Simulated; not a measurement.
Reactions of Cl2H2OSi (`O[SiH](Cl)Cl`).

Isolated molecules relaxed with PBE0-D4/def2-TZVP; ΔE leaves out vibrations. CCSD(T)/CBS adds triple-zeta CCSD(T) − MP2 to the extrapolated MP2 energy (def2 sets, frozen cores). This one scheme is used for every species. Functionals use def2-TZVPP. Open shells (•) are unrestricted, without spin–orbit coupling. For Ge outer-core shells are correlated without core-valence functions, which leaves a few kJ/mol of doubt a bond. Scalar relativity is left out up to krypton. One conformer a species, not always the lowest.

```csv
reaction,HF/CBS(def2) (kcal/mol),r2SCAN-D4 (kcal/mol),CCSD(T)/CBS(def2) (kcal/mol)
`O[SiH](Cl)Cl` + CH₃OH → `CO[SiH](Cl)Cl` + H₂O,-0.3,-1.0,-2.2
`O[SiH](Cl)Cl` + CH₃OH → `CO[SiH](O)Cl` + HCl,-4.7,-2.7,-3.4
`O[SiH](Cl)Cl` + `S[SiH2]Cl` → `Cl[SiH2]S[SiH](Cl)Cl` + H₂O,18.8,11.6,10.2
`O[SiH](Cl)Cl` + fluoromethane → `O[SiH](Cl)CF` + HCl,31.4,29.1,28.8
`O[SiH](Cl)Cl` + `[SH][GeH2][Cl]` → `O[SiH](Cl)[S][GeH2][Cl]` + HCl,12.9,8.3,7.3
`O[SiH](Cl)Cl` + H–F → `F[SiH](Cl)Cl` + H₂O,-9.4,-8.3,-7.9
`O[SiH](Cl)Cl` + H₂S → `S[SiH](Cl)Cl` + H₂O,17.2,12.3,11.6
`O[SiH](Cl)Cl` + `[OH][GeH3]` → `O[SiH](Cl)[O][GeH3]` + HCl,-10.2,-6.8,-8.1
`O[SiH](Cl)Cl` + silanol → `O[SiH2][SiH](Cl)Cl` + H₂O,34.1,27.3,27.0
`O[SiH](Cl)Cl` + `F[C](F)F`• → `[O][SiH](Cl)Cl`• + trifluoromethane,6.0,17.5,17.3
```

Largest T1 diagnostic: 0.014, for `F[C](F)F`•.

Wall times of runs on species here (2 to 10 atoms): PBE0-D4/def2-TZVPP single point (23 runs), 0.15 to 19 s each on 2 to 4 threads, plus one NVIDIA H100 GPU for 2 of the runs; PBE0-D4/def2-TZVP vibrational analysis (17 runs), 0.8 s to 2.4 min each on 2 to 4 threads. They ran on various AMD EPYC, Arm Neoverse and Intel Xeon processors (where recorded). Some hosts and some GPUs were shared, so the times are rough. The program was a development build.
